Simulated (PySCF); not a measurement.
H2S, charge +1, doublet, geometry from GFN2-xTB (a state made from the parent by changing its charge; the spin is typed, not shown lowest); B3LYP/6-31+G*, IEF-PCM(toluene) run with PySCF.

The PySCF input:
```python
from pyscf import gto, scf, dft, solvent

mol = gto.M(
    atom='''
S    -0.000362   -0.002134    0.103903
H    -0.038472    1.008615   -0.811003
H     0.044257   -0.974478   -0.851437
''',
    basis='6-31+g*',
    charge=1,
    spin=1,
    verbose=4,
)

mf = dft.UKS(mol)
mf.xc = 'b3lyp'
mf = mf.PCM()
mf.with_solvent.method = 'IEF-PCM'
mf.with_solvent.eps = 2.3741
mf.with_solvent.lebedev_order = 11
mf.kernel()
mf.analyze()
```

What the program printed (banner, timings and long lists left out):

```
PySCF version 2.14.0

[INPUT] verbose = 4
[INPUT] num. atoms = 3
[INPUT] num. electrons = 17
[INPUT] charge = 1
[INPUT] spin (= nelec alpha-beta = 2S) = 1
[INPUT] symmetry False subgroup None
[INPUT] Mole.unit = angstrom
[INPUT] Symbol           X                Y                Z      unit          X                Y                Z       unit  Magmom
[...]
nuclear repulsion = 12.6825312702721
number of shells = 14
number of NR pGTOs = 63
number of NR cGTOs = 26
basis = 6-31+g*
ecp = {}

******** <class 'pyscf.solvent._attach_solvent.PCMUKS'> ********
method = PCMUKS
initial guess = minao
damping factor = 0
level_shift factor = 0
DIIS = <class 'pyscf.scf.diis.CDIIS'>
diis_start_cycle = 1
diis_space = 8
diis_damp = 0
SCF conv_tol = 1e-09
SCF conv_tol_grad = None
SCF max_cycles = 50
direct_scf = True
direct_scf_tol = 1e-13
number electrons alpha = 9  beta = 8
XC library pyscf.dft.libxc version 7.1.2
    S. Lehtola, C. Steigemann, M. J. T. Oliveira, and M. A. L. Marques,  SoftwareX 7, 1–5 (2018)
XC functionals = b3lyp
    P. J. Stephens, F. J. Devlin, C. F. Chabalowski, and M. J. Frisch,  J. Phys. Chem. 98, 11623 (1994)
radial grids:
    Treutler-Ahlrichs [JCP 102, 346 (1995); DOI:10.1063/1.469408] (M4) radial grids

becke partition: Becke, JCP 88, 2547 (1988); DOI:10.1063/1.454033
pruning grids: <function nwchem_prune>
grids dens level: 3
symmetrized grids: False
atomic radii adjust function: <function treutler_atomic_radii_adjust>
small_rho_cutoff = 0
******** <class 'pyscf.solvent.pcm.PCM'> (In testing) ********

WARN: PCM is an experimental feature. It is still in testing.
Features and APIs may be changed in the future.

lebedev_order = 11 (50 grids per sphere)
eps = 2.3741
frozen = False
Set gradient conv threshold to 3.16228e-05
tot grids = 38496
PCM E_diel = -0.000165829526636688
Solvent Energy = -0.000165829526636688
init E= -399.293650445784

PCM E_diel = -0.0738283611111698
Solvent Energy = -0.0738283611111698
cycle= 1 E= -399.052418996166  delta_E= 0.241  |g|= 0.158  |ddm|= 1.06
PCM E_diel = -0.0721146098439177
Solvent Energy = -0.0721146098439177
cycle= 2 E= -399.068899956205  delta_E= -0.0165  |g|= 0.0875  |ddm|= 0.384
PCM E_diel = -0.0719737313989349
Solvent Energy = -0.0719737313989349
cycle= 3 E= -399.073778501938  delta_E= -0.00488  |g|= 0.0109  |ddm|= 0.154
PCM E_diel = -0.0721104871191947
Solvent Energy = -0.0721104871191947
cycle= 4 E= -399.073867095307  delta_E= -8.86e-05  |g|= 0.0036  |ddm|= 0.0187
PCM E_diel = -0.072062689552454
Solvent Energy = -0.072062689552454
cycle= 5 E= -399.07387801155  delta_E= -1.09e-05  |g|= 0.000734  |ddm|= 0.00579
PCM E_diel = -0.0720663445862543
Solvent Energy = -0.0720663445862543
cycle= 6 E= -399.073878744369  delta_E= -7.33e-07  |g|= 0.000182  |ddm|= 0.00156
PCM E_diel = -0.0720664522877472
Solvent Energy = -0.0720664522877472
cycle= 7 E= -399.073878817923  delta_E= -7.36e-08  |g|= 3.02e-05  |ddm|= 0.000623
PCM E_diel = -0.0720663700317141
Solvent Energy = -0.0720663700317141
cycle= 8 E= -399.073878819938  delta_E= -2.02e-09  |g|= 3.18e-06  |ddm|= 0.000119
PCM E_diel = -0.0720663796985037
Solvent Energy = -0.0720663796985037
cycle= 9 E= -399.073878819956  delta_E= -1.8e-11  |g|= 2.82e-07  |ddm|= 1.16e-05
PCM E_diel = -0.0720663789954147
Solvent Energy = -0.0720663789954147
Extra cycle  E= -399.073878819957  delta_E= -2.27e-13  |g|= 9.11e-08  |ddm|= 6.78e-07
converged SCF energy = -399.073878819957  <S^2> = 0.75356547  2S+1 = 2.0035623
**** SCF Summaries ****
Total Energy =                        -399.073878819956690
Nuclear Repulsion Energy =              12.682531270272118
One-electron Energy =                 -569.621598964767486
Two-electron Energy =                  157.937255253534119
Two-electron Coulomb Energy =          184.053052552028106
DFT Exchange-Correlation Energy =      -26.115797298493977
**** MO energy ****
                             alpha | beta                alpha | beta
[...]
To work with the spin densities directly, `use mulliken_meta_spin()` only printing them here.

 ** Mulliken spin pop alpha/beta on meta-lowdin orthogonal AOs **
 ** Mulliken Spin Density (per AO)  **
spin_pop of  0 S 1s        0.00000
spin_pop of  0 S 2s        0.00000
spin_pop of  0 S 3s        0.01998
spin_pop of  0 S 4s       -0.00048
spin_pop of  0 S 5s       -0.00001
spin_pop of  0 S 2px       0.00013
spin_pop of  0 S 2py       0.00000
spin_pop of  0 S 2pz      -0.00000
spin_pop of  0 S 3px       0.99061
spin_pop of  0 S 3py       0.02558
spin_pop of  0 S 3pz       0.00206
spin_pop of  0 S 4px       0.00678
spin_pop of  0 S 4py       0.00082
spin_pop of  0 S 4pz       0.00124
spin_pop of  0 S 5px       0.00003
spin_pop of  0 S 5py      -0.00003
spin_pop of  0 S 5pz       0.00000
spin_pop of  0 S 3dxy     -0.00000
spin_pop of  0 S 3dyz      0.00010
spin_pop of  0 S 3dz^2     0.00063
spin_pop of  0 S 3dxz      0.00075
spin_pop of  0 S 3dx2-y2   -0.00041
spin_pop of  1 H 1s       -0.02390
spin_pop of  1 H 2s       -0.00000
spin_pop of  2 H 1s       -0.02390
spin_pop of  2 H 2s       -0.00000
 ** Mulliken Spin Density (per atom)  **
spin density of  0 S =      1.04780
spin density of  1 H =     -0.02390
spin density of  2 H =     -0.02390
 ** Mulliken pop alpha/beta on meta-lowdin orthogonal AOs **
 ** Mulliken pop       alpha | beta **
[...]
In total             9.00000 | 8.00000
 ** Mulliken atomic charges   ( Nelec_alpha | Nelec_beta ) **
charge of  0S =      0.59782  (     8.22499      7.17719 )
charge of  1H =      0.20109  (     0.38751      0.41140 )
charge of  2H =      0.20110  (     0.38750      0.41140 )

WARN: System has nonzero charge 1; the dipole moment is origin-dependent.
Location of origin: [0. 0. 0.]

Dipole moment(X, Y, Z, Debye):  0.00631,  0.03728, -1.81708
```
